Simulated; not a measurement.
Ionisation ladder of cerium, from Ce I to Ce XXII. Each ion is in the ground configuration listed by NIST, and IE = E(next ion) - E(this ion). Method: scalar-relativistic Kohn-Sham, r2SCAN, spin-polarised, spherical densities, finite nucleus; open shells are filled with parallel spins first (spin-orbit coupling, left out, can overturn this in heavy ions); meta-GGA in the generalised Kohn-Sham scheme; Fermi nuclear charge, rms radius 4.8771 fm; computed with a radial shooting solver on a logarithmic mesh with Libxc functionals.

species,configuration,E (hartree),"IE, Delta-SCF (eV)",-e(HOMO) (eV),HOMO,<r> HOMO (bohr),"IE, NIST (eV)",kind,error (eV)
Ce I,[Xe] 4f1 5d1 6s2,-8861.1018,5.387,3.377,5d up,2.89,5.539,exp.,-0.151
Ce II,[Xe] 4f1 5d2,-8860.9039,9.764,7.589,5d up,2.79,10.96,semi-emp.,-1.192
Ce III,[Xe] 4f2,-8860.5451,20.464,12.945,4f up,1.20,20.197,semi-emp.,+0.267
Ce IV,[Xe] 4f1,-8859.7930,37.320,28.421,4f up,1.05,36.91,semi-emp.,+0.414
Ce V,[Xe],-8858.4215,66.821,60.616,5p,1.64,65.6,semi-emp.,+1.271
Ce VI,[Kr] 4d10 5s2 5p5,-8855.9659,79.361,73.099,5p down,1.60,78,semi-emp.,+1.761
Ce VII,[Kr] 4d10 5s2 5p4,-8853.0495,91.835,85.671,5p down,1.57,91,theory,+0.835
Ce VIII,[Kr] 4d10 5s2 5p3,-8849.6746,110.31,103.38,5p up,1.53,106,theory,+4.3
Ce IX,[Kr] 4d10 5s2 5p2,-8845.6208,124.23,117.31,5p up,1.50,125,theory,-0.8
Ce X,[Kr] 4d10 5s2 5p1,-8841.0556,137.95,131.20,5p up,1.47,140,theory,-2.0
Ce XI,[Kr] 4d10 5s2,-8835.9859,174.69,167.87,5s,1.33,172,theory,+2.7
Ce XII,[Kr] 4d10 5s1,-8829.5663,192.41,185.47,5s up,1.31,192.2,semi-emp.,+0.2
Ce XIII,[Kr] 4d10,-8822.4954,314.53,300.14,4d,0.716,312,theory,+2.5
Ce XIV,[Kr] 4d9,-8810.9368,343.88,329.23,4d down,0.705,340,theory,+3.9
Ce XV,[Kr] 4d8,-8798.2996,373.74,358.85,4d down,0.695,371,theory,+2.7
Ce XVI,[Kr] 4d7,-8784.5650,404.03,388.95,4d down,0.685,403,theory,+1.0
Ce XVII,[Kr] 4d6,-8769.7170,434.70,419.46,4d down,0.676,435,theory,-0.3
Ce XVIII,[Kr] 4d5,-8753.7422,478.00,461.85,4d up,0.664,472,theory,+6.0
Ce XIX,[Kr] 4d4,-8736.1762,510.92,494.55,4d up,0.656,509,theory,+1.9
Ce XX,[Kr] 4d3,-8717.4001,544.29,527.71,4d up,0.647,543,theory,+1.3
Ce XXI,[Kr] 4d2,-8697.3978,578.04,561.29,4d up,0.639,579,theory,-1.0
Ce XXII,[Kr] 4d1,-8676.1551,612.13,595.22,4d up,0.631,613,theory,-0.9

Reference values: NIST Atomic Spectra Database (exp. = measured, semi-emp. = semi-empirical, theory = theoretical value adopted there). Errors are taken from the NIST values before rounding. The ionisation energy per charge of the ion left behind rises most, in proportion, at Ce XIII ([Kr] 4d10), from 16.034 to 24.194 eV. Against the entries that are not theoretical the mean signed error is -1.0 % and the largest -10.9 %. Open shells are spherical and high-spin; term and fine-structure splittings are not resolved. Spin-orbit splitting is averaged out at the scalar-relativistic level.

Timing: 23 timed runs behind this took 0.13 to 2.8 s of wall time each (median 0.16 s), on one thread (processor not recorded).
